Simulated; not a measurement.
Ionisation ladder of protactinium, from Pa XLV to Pa LXVI. Each ion is in the ground configuration listed by NIST, and IE = E(next ion) - E(this ion). Method: scalar-relativistic Kohn-Sham, LDA (Slater exchange, VWN5 correlation), spin-polarised, spherical densities, finite nucleus; open shells are filled with parallel spins first (spin-orbit coupling, left out, can overturn this in heavy ions); Fermi nuclear charge, rms radius 5.6995 fm; computed with a radial shooting solver on a logarithmic mesh with Libxc functionals.

| species | configuration | E (hartree) | IE, Delta-SCF (eV) | -e(HOMO) (eV) | HOMO | IE, NIST (eV) | kind | error (eV) |
|---|---|---|---|---|---|---|---|---|
| Pa XLV | [Kr] 4d10 4f1 | -25958.2060 | 2122.6 | 2086.2 | 4f up | 2130 | theory | -7.4 |
| Pa XLVI | [Kr] 4d10 | -25880.2030 | 2505.8 | 2473.2 | 4d | 2483 | theory | +22.8 |
| Pa XLVII | [Kr] 4d9 | -25788.1160 | 2575.2 | 2542.3 | 4d down | 2550 | theory | +25.2 |
| Pa XLVIII | [Kr] 4d8 | -25693.4801 | 2644.9 | 2611.9 | 4d down | 2620 | theory | +24.9 |
| Pa XLIX | [Kr] 4d7 | -25596.2802 | 2715.1 | 2681.9 | 4d down | 2696 | theory | +19.1 |
| Pa L | [Kr] 4d6 | -25496.5037 | 2785.4 | 2752.2 | 4d down | 2766 | theory | +19.4 |
| Pa LI | [Kr] 4d5 | -25394.1403 | 2873.2 | 2839.0 | 4d up | 2837 | theory | +36.2 |
| Pa LII | [Kr] 4d4 | -25288.5530 | 2945.7 | 2911.3 | 4d up | 2968 | theory | -22.3 |
| Pa LIII | [Kr] 4d3 | -25180.2989 | 3018.7 | 2984.1 | 4d up | 3040 | theory | -21.3 |
| Pa LIV | [Kr] 4d2 | -25069.3636 | 3092.0 | 3057.2 | 4d up | 3119 | theory | -27.0 |
| Pa LV | [Kr] 4d1 | -24955.7346 | 3165.6 | 3130.7 | 4d up | 3193 | theory | -27.4 |
| Pa LVI | [Kr] | -24839.4020 | 3568.3 | 3534.7 | 4p | 3488 | theory | +80.3 |
| Pa LVII | [Ar] 3d10 4s2 4p5 | -24708.2706 | 3640.7 | 3607.2 | 4p down | 3558 | theory | +82.7 |
| Pa LVIII | [Ar] 3d10 4s2 4p4 | -24574.4788 | 3712.2 | 3679.3 | 4p down | 3637 | theory | +75.2 |
| Pa LIX | [Ar] 3d10 4s2 4p3 | -24438.0571 | 3802.3 | 3767.9 | 4p up | 3709 | theory | +93.3 |
| Pa LX | [Ar] 3d10 4s2 4p2 | -24298.3240 | 3876.1 | 3841.9 | 4p up | 4077 | theory | -200.9 |
| Pa LXI | [Ar] 3d10 4s2 4p1 | -24155.8802 | 3948.9 | 3915.3 | 4p up | 4161 | theory | -212.1 |
| Pa LXII | [Ar] 3d10 4s2 | -24010.7592 | 4391.8 | 4358.1 | 4s | 4370 | theory | +21.8 |
| Pa LXIII | [Ar] 3d10 4s1 | -23849.3639 | 4474.7 | 4440.9 | 4s up | 4454 | semi-emp. | +20.7 |
| Pa LXIV | [Ar] 3d10 | -23684.9230 | 7257.3 | 7178.8 | 3d | 7181 | theory | +76.3 |
| Pa LXV | [Ar] 3d9 | -23418.2228 | 7424.2 | 7345.3 | 3d down | 7341 | theory | +83.2 |
| Pa LXVI | [Ar] 3d8 | -23145.3870 | 7592.1 | 7512.7 | 3d down | 7510 | theory | +82.1 |

Reference values: NIST Atomic Spectra Database (exp. = measured, semi-emp. = semi-empirical, theory = theoretical value adopted there). The ionisation energy per charge of the ion left behind rises most, in proportion, at Pa LXIV ([Ar] 3d10), from 71.026 to 113.40 eV. Open shells are spherical and high-spin; term and fine-structure splittings are not resolved. Spin-orbit splitting is averaged out at the scalar-relativistic level.

Time and hardware: 23 timed runs behind this took 0.12 to 0.2 s of wall time each (median 0.17 s), on one thread (processor not recorded).
